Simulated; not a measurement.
`C[CH2][In]([F])[SH]` + H–F → `C[CH2][In]([F])[F]` + H₂S at 298.15 K and 1 bar (ligand exchange at the In–S bond).

Program: an electronic-structure code. Geometries: PBE0-D4/def2-TZVP. ΔE: electronic, gas phase. CCSD(T)/CBS adds triple-zeta CCSD(T) − MP2 to the extrapolated MP2 energy (def2 sets, frozen cores). This one scheme is used for every species. Elements past krypton have def2 core potentials. For In outer-core shells are correlated without core-valence functions, which leaves a few kJ/mol of doubt a bond. Each species was taken in one conformer, which may not be the lowest.

```
              species  CCSD(T)/CBS energy (Eh)  H − E (kJ/mol)  S (J/(mol·K))
`C[CH2][In]([F])[SH]`               -767.16812           223.8          403.1
                  H–F               -100.39570            33.5          173.6
 `C[CH2][In]([F])[F]`               -468.57870           202.0          385.5
                  H₂S               -398.97279            49.9          205.7
```

H − E and S are ideal-gas, rigid-rotor, harmonic terms from PBE0-D4/def2-TZVP, for one conformer and one mirror image of each species. 1 Eh = 2625.50 kJ/mol, R = 8.31446 J/(mol·K).

**Question.** By hand: ΔE, ΔH, ΔS and ΔG.

**Answer.** ΔE = (-468.57870) + (-398.97279) − (-767.16812) − (-100.39570) = 0.01233 Eh = 32.4 kJ/mol. Δ(H − E) = 202.0 + 49.9 − 223.8 − 33.5 = -5.4, so ΔH = 27.0 kJ/mol. ΔS = 385.5 + 205.7 − 403.1 − 173.6 = 14.5 J/(mol·K). ΔG = 27.0 − 298.15 × (14.5)/1000 = 22.7 kJ/mol.

**Question.** By hand: the equilibrium constant, and the temperature at which ΔG would vanish if ΔH and ΔS stayed fixed.

**Answer.** log₁₀ K = −ΔG/(RT ln 10) = -4.0. ΔG = 0 at ΔH/ΔS = 1862 K, though so small a ΔS makes that figure unsure.

The number of gas molecules stays the same, so ΔS is small and ΔH decides. A doubt of 5 kJ/mol in ΔE shifts log₁₀ K by 0.9 here. Other conformers and mirror images would add mixing entropy, several J/(mol·K) or more a flexible species. Modes under 60 cm⁻¹, often nearly free rotors, make the harmonic entropy too high. These are equilibria of isolated gas molecules and say nothing of rates. Largest T1 diagnostic: 0.015 (customary marks: 0.02 for closed shells, 0.045 for open ones).

Wall times of runs on species here (2 to 11 atoms): PBE0-D4/def2-TZVP relaxation (4 runs), 0.6 s to 4.1 min each; PBE0-D4/def2-TZVP vibrational analysis (4 runs), 1.2 s to 6.2 min each. They ran on 2 to 4 threads of Arm Neoverse V1 (where recorded). Some hosts were shared with other jobs. The program was a development build.
